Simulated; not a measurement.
The numbers below are computed, except where a source is named.
Species: the osmium ion Os5+. Configuration: [Xe] 4f14 5d2 6s1 (not the ground configuration). Level of theory: scalar-relativistic Kohn-Sham, r2SCAN, spin-polarised, spherical densities, finite nucleus; open shells are filled with parallel spins first (spin-orbit coupling, left out, can overturn this in heavy ions); meta-GGA in the generalised Kohn-Sham scheme; Fermi nuclear charge, rms radius 5.4126 fm (a radial shooting solver on a logarithmic mesh with Libxc functionals).

Unscreened Slater integrals over Kohn-Sham orbitals (cm^-1). They are taken over the spin-up orbitals.

integral,value
"F0(6s,6s)",90757
"F0(6s,5d)",104080
"G2(6s,5d)",24315
"F0(6s,5p)",109390
"G1(6s,5p)",10622
"F0(6s,4f)",118740
"G3(6s,4f)",4992.0
"F0(5d,5d)",135790
"F2(5d,5d)",72387
"F4(5d,5d)",48663
"F0(5d,5p)",150810
"F2(5d,5p)",77021
"G1(5d,5p)",93448
"G3(5d,5p)",58390
"F0(5d,4f)",172270
"F2(5d,4f)",43619
"F4(5d,4f)",20999
"G1(5d,4f)",15640
"G3(5d,4f)",14473
"G5(5d,4f)",11513
"F0(5p,5p)",174050
"F2(5p,5p)",94482
"F0(5p,4f)",212650
"F2(5p,4f)",68004
"G2(5p,4f)",27888
"G4(5p,4f)",23127
"F0(4f,4f)",363800
"F2(4f,4f)",178430
"F4(4f,4f)",113120
"F6(4f,4f)",81728

Derived for the open shells (J is the average intra-shell exchange parameter used in DFT+U). 5d: Racah B = F2/49 - 5 F4/441 = 925.5 cm^-1, C = 35 F4/441 = 3862 cm^-1, C/B = 4.17, F4/F2 = 0.672, J = (F2 + F4)/14 = 8646 cm^-1.

Time and hardware: the calculation behind this took 0.44 s (wall time) on one thread (processor not recorded).
